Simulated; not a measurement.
Reactions of C3H7Cl, SMILES `CC(C)Cl`.

Program: an electronic-structure code. Geometries: PBE0-D4/def2-TZVP. ΔE: electronic, gas phase. CCSD(T)/CBS adds triple-zeta CCSD(T) − MP2 to the extrapolated MP2 energy (def2 sets, frozen cores). This one scheme is used for every species. For Ge, Mg outer-core shells are correlated without core-valence functions, which leaves a few kJ/mol of doubt a bond. Scalar relativity is left out up to krypton. Each species was taken in one conformer, which may not be the lowest.

(1) Order these by ΔE at CCSD(T)/CBS, lowest first. (Estimate.)
A. `CC(C)Cl` + `[OH][MgH]` → `CC(C)[O][MgH]` + HCl
B. `CC(C)Cl` + H–F → `CC(F)Cl` + CH₄
C. `CC(C)Cl` + `[F][GeH3]` → `C[CH](Cl)[GeH2][F]` + CH₄
D. `CC(C)Cl` + CH₃OH → `COC(C)Cl` + CH₄
E. `CC(C)Cl` + `C[SiH2]N[SiH3]` → `C[SiH2]N(C)[SiH3]` + `CCCl`

Largest T1 diagnostic: 0.012, for `[F][GeH3]`.

Answers

(1) C (-27.6 kJ/mol), D (+6.4 kJ/mol), A (+24.0 kJ/mol), B (+37.5 kJ/mol), E (+54.8 kJ/mol).

Wall-clock times of runs on species here: PBE0-D4/def2-TZVP vibrational analysis (13 runs), 1.2 s to 3.4 min each. They ran on 2 to 4 threads of various AMD EPYC, Arm Neoverse and Intel Xeon processors (where recorded), plus one NVIDIA H100 GPU for one of the runs. Some shared hosts and GPUs; development build.
